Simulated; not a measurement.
`[CH3][Al]([SiH3])[O][SiH3]` + `[OH][Ga]([F])[F]` → `C[O][Ga]([F])[F]` + `[SiH3][O][AlH][SiH3]`  (substitution at a C–Al bond)

Program: an electronic-structure code. Geometries: PBE0-D4/def2-TZVP. ΔE: electronic, gas phase. CCSD(T)/CBS adds triple-zeta CCSD(T) − MP2 to the extrapolated MP2 energy (def2 sets, frozen cores). Functionals use def2-TZVPP. For Ga outer-core shells are correlated without core-valence functions, which leaves a few kJ/mol of doubt a bond. Scalar relativity is left out up to krypton. One conformer a species, not always the lowest.

CCSD(T)/CBS gives +1.15 eV.

Question: Another level gave +1.11 eV. Which?
A. HF/def2-TZVPP
B. B2PLYP/def2-TZVPP
C. r2SCAN/def2-TZVPP
D. MP2/def2-TZVPP

Answer: B. B2PLYP 1.11, r2SCAN 1.16, MP2/def2-TZVPP 1.20, HF/def2-TZVPP 0.94 eV.

Largest T1 diagnostic among the species: 0.015.

In def2-TZVPP, CCSD(T) changes the Hartree–Fock value by +0.18 eV (the triples alone add +0.02 eV) and MP2 changes it by +0.26 eV.

CCSD(T)/CBS has its own doubt, a few kJ/mol and more with outer-core shells, so smaller differences from it don't rank the levels.

Wall-clock times of runs on species here (5 to 14 atoms): PBE0-D4/def2-TZVPP single point (4 runs), 1.1 to 7 s each; CCSD(T)/def2-TZVPP single point (4 runs), 27 s to 8.2 min each. They ran on 4 threads of various Arm Neoverse and Intel Xeon processors (where recorded). Some hosts were shared with other jobs. The program was a development build.
